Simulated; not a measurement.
Isoelectronic series with 15 electrons, each ion in its NIST ground configuration. Method: Dirac Kohn-Sham, PBE, spin-unpolarised, spherical densities, point nucleus; open shells fill j = l - 1/2 first; computed with a radial shooting solver on a logarithmic mesh with Libxc functionals. Total energies (hartree) and orbital eigenvalues (hartree):

ion    configuration  E (hartree)      3p3/2      3p1/2      3s1/2      2p3/2
P       [Ne] 3s2 3p3   -341.90474   -0.20128   -0.20324   -0.51280   -4.56208
Ca5+    [Ne] 3s2 3p3   -672.09727   -3.52553   -3.54402   -4.28622  -15.26115
Mn10+   [Ne] 3s2 3p3  -1119.26694   -9.77116   -9.83936  -11.01739  -32.38640
Zn15+   [Ne] 3s2 3p3  -1684.89652  -18.84370  -19.02221  -20.64264  -55.81658
Br20+   [Ne] 3s2 3p3  -2371.14799  -30.73329  -31.11936  -33.19213  -85.54032
Zr25+   [Ne] 3s2 3p3  -3180.76742  -45.44760  -46.18550  -48.72365  -121.5700
Rh30+   [Ne] 3s2 3p3  -4117.12370  -63.00229  -64.29509  -67.31484  -163.9295
Sn35+   [Ne] 3s2 3p3  -5184.28559  -83.41851  -85.54176  -89.06287  -212.6507
Cs40+   [Ne] 3s2 3p3   -6387.1286  -106.7221  -110.0400  -114.0862  -267.7726
Nd45+   [Ne] 3s2 3p3   -7731.4767  -132.9431  -137.9281  -142.5276  -329.3404
Tb50+   [Ne] 3s2 3p3   -9224.2890  -162.1160  -169.3722  -174.5586  -397.4057
Yb55+   [Ne] 3s2 3p3  -10873.9074  -194.2796  -204.5721  -210.3855  -472.0260
Re60+   [Ne] 3s2 3p3  -12690.3909  -229.4768  -243.7687  -250.2570  -553.2642
Hg65+   [Ne] 3s2 3p3  -14685.9735  -267.7547  -287.2544  -294.4753  -641.1888
At70+   [Ne] 3s2 3p3  -16875.7072  -309.1650  -335.3879  -343.4112  -735.8729
Th75+   [Ne] 3s2 3p3  -19278.3886  -353.7632  -388.6142  -397.5259  -837.3931
Am80+   [Ne] 3s2 3p3  -21917.9394  -401.6088  -447.4956  -457.4029  -945.8286
Fm85+   [Ne] 3s2 3p3  -24825.5462  -452.7645  -512.7583  -523.7976  -1061.258
Db90+   [Ne] 3s2 3p3  -28043.1439  -507.2952  -585.3669  -597.7166  -1183.753
Ds95+   [Ne] 3s2 3p3  -31629.4529  -565.2654  -666.6526  -680.5538  -1313.376

Time and hardware: 20 timed runs behind this needed 0.09 to 0.1 s of wall time each (median 0.09 s), on one thread (processor not recorded).
